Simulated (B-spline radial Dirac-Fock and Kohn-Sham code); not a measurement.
# Compton profile of At⁺

System: the At⁺ ion in the configuration [Xe] 4f14 5d10 6s1 6p5 (not the ground configuration).

The run's input, task.json:

```json
{"items": [{
  "Z": 85,
  "q": 1,
  "cfg": [[1, 0, 2], [2, 0, 2], [2, 1, 6], [3, 0, 2], [3, 1, 6], [3, 2, 10], [4, 0, 2], [4, 1, 6], [4, 2, 10], [4, 3, 14], [5, 0, 2], [5, 1, 6], [5, 2, 10], [6, 0, 1], [6, 1, 5]],
  "A": 210,
  "rrms": 5.5391,
  "do": ["scatter"],
  "s": [0.0, 0.05, 0.1, 0.15, 0.2, 0.25, 0.3, 0.35, 0.4, 0.45, 0.5, 0.6, 0.7, 0.8, 0.9, 1.0, 1.1, 1.2, 1.4, 1.6, 1.8, 2.0, 2.5, 3.0, 3.5, 4.0, 5.0, 6.0],
  "pz": [0, 0.1, 0.14, 0.2, 0.28, 0.39, 0.55, 0.77, 1.1, 1.5, 2.1, 3.0, 4.2, 5.9, 8.2, 12.0, 16.0, 23.0, 32.0, 45.0, 63.0],
  "hv_scatter": [5000, 10000, 17479.3, 20000, 30000, 100000, 200000, 500000]
}]}
```

Run with: `python xray_run.py task.json out`

Calculated with a B-spline atomic structure program, using the impulse approximation on configuration-average Dirac-Fock orbitals. pz is in atomic units of momentum; subshell profiles are per electron, for a selection of subshells; open shells are spread over both j values by their weights.

```
  pz  J total   J 3s1/2   J 3d3/2   J 5p1/2   J 6p3/2
   0    10.59    0.0655    0.0270     0.193     0.625
 0.1    10.56    0.0655    0.0270     0.193     0.625
0.14    10.53    0.0655    0.0270     0.193     0.623
 0.2    10.46    0.0655    0.0270     0.193     0.619
0.28    10.31    0.0654    0.0270     0.193     0.603
0.39    9.980    0.0653    0.0270     0.193     0.559
0.55    9.262    0.0651    0.0270     0.192     0.447
0.77    8.128    0.0647    0.0270     0.189     0.262
 1.1    6.858    0.0639    0.0270     0.178    0.0806
 1.5    6.002    0.0625    0.0270     0.155    0.0223
 2.1    4.956    0.0597    0.0270     0.105    0.0182
   3    3.612    0.0543    0.0270    0.0413   0.00805
 4.2    2.734    0.0454    0.0269    0.0130   0.00162
 5.9    2.069    0.0321    0.0267    0.0110   0.00125
 8.2    1.334    0.0174    0.0257   0.00448  0.000396
  12   0.7055   0.00648    0.0216   0.00106  0.000123
  16   0.4207   0.00503    0.0152  0.000873  8.16e-05
  23   0.1981   0.00390   0.00630  0.000177  1.27e-05
  32  0.08993   0.00120   0.00167  6.12e-05  7.99e-06
  45  0.03620  0.000196  0.000258  4.65e-05  4.40e-06
  63  0.01409  0.000155  2.76e-05  1.67e-05  1.12e-06
```

J(0) = 10.59. The 6p3/2 subshell gives the largest part, 20 %.

Mean momentum ⟨p⟩ by subshell (a.u.): 1s1/2 96.3, 2s1/2 34.3, 2p1/2 44.8, 2p3/2 37.7, 3s1/2 17.2, 3p1/2 20.5, 3p3/2 18.3, 3d3/2 22.1, 3d5/2 21.4, 4s1/2 9.05, 4p1/2 10.2, 4p3/2 9.28, 4d3/2 10.4, 4d5/2 10.1, 4f5/2 10.7, 4f7/2 10.6, 5s1/2 4.15, 5p1/2 4.44, 5p3/2 4.02, 5d3/2 3.88, 5d5/2 3.74, 6s1/2 1.52, 6p1/2 1.47, 6p3/2 1.28.
